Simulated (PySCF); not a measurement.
B(Cl)3(NH3) (BCl3H3N), SMILES ClB(Cl)Cl.N (of its parts, which are bonded in the computed structure), neutral, multiplicity 1.

Geometry optimised at PBE0-D3(BJ)/def2-SVP. The structure was generated by enumeration; whether it is a known compound was not checked.

Calculation: PySCF with PBE/def2-TZVP.

Symmetry labels are those of the subgroup Cs that the program uses (full group C3v).

Computed valence orbital energies around the gap with their symmetry:
```json
[
 {"orbital": "HOMO−7", "symmetry": "A\"", "energy (eV)": "-9.82"},
 {"orbital": "HOMO−6", "symmetry": "A'", "energy (eV)": "-9.82"},
 {"orbital": "HOMO−5", "symmetry": "A'", "energy (eV)": "-7.65"},
 {"orbital": "HOMO−4", "symmetry": "A\"", "energy (eV)": "-7.65"},
 {"orbital": "HOMO−3", "symmetry": "A'", "energy (eV)": "-7.58"},
 {"orbital": "HOMO−2", "symmetry": "A\"", "energy (eV)": "-7.11"},
 {"orbital": "HOMO−1", "symmetry": "A'", "energy (eV)": "-7.11"},
 {"orbital": "HOMO", "symmetry": "A\"", "energy (eV)": "-6.63"},
 {"orbital": "LUMO", "symmetry": "A'", "energy (eV)": "-1.12"},
 {"orbital": "LUMO+1", "symmetry": "A'", "energy (eV)": "0.45"},
 {"orbital": "LUMO+2", "symmetry": "A\"", "energy (eV)": "0.45"},
 {"orbital": "LUMO+3", "symmetry": "A'", "energy (eV)": "0.88"}
]
```
